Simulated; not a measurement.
Mg+, configuration [Ne] 3s1 (the NIST ground configuration).

All-electron calculation, scalar-relativistic Kohn-Sham, PBEsol, spin-unpolarised, spherical densities, finite nucleus; Fermi nuclear charge, rms radius 3.057 fm. Program: a radial shooting solver on a logarithmic mesh with Libxc functionals.

Energy parts (hartree):
| part | energy |
|---|---|
| total | -199.54921 |
| kinetic | 199.74160 |
| electron-nucleus | -475.67362 |
| Hartree | 92.07507 |
| exchange-correlation | -15.69226 |

Orbitals (lengths in bohr, moments of r in powers of bohr; r(90%) holds 90 % of the orbital's charge):
[
 {"orbital": "1s", "occ.": "2", "eigenvalue (hartree)": "-46.51885", "r(90%)": "0.234", "<1/r>": "11.61", "<r^4>": "0.001383", "<r^2>": "0.02306"},
 {"orbital": "2s", "occ.": "2", "eigenvalue (hartree)": "-3.25806", "r(90%)": "1.11", "<1/r>": "2.098", "<r^4>": "0.6569", "<r^2>": "0.5860"},
 {"orbital": "2p", "occ.": "6", "eigenvalue (hartree)": "-2.04337", "r(90%)": "1.17", "<1/r>": "1.958", "<r^4>": "0.8743", "<r^2>": "0.6074"},
 {"orbital": "3s", "occ.": "1", "eigenvalue (hartree)": "-0.41564", "r(90%)": "4.23", "<1/r>": "0.4748", "<r^4>": "134.9", "<r^2>": "9.062"}
]

The highest occupied level is 3s at -11.310 eV. Summed over all electrons, <r^2> = 13.92 bohr^2, which gives a Langevin (diamagnetic) susceptibility term of -11 x 10^-6 cm^3/mol. The electron density at the nucleus is 1157 e/bohr^3 (large components only). The density falls to 0.001 e/bohr^3 at r = 3.82 bohr.

Time and hardware: the calculation behind this took 0.06 s (wall time) on one thread (processor not recorded).
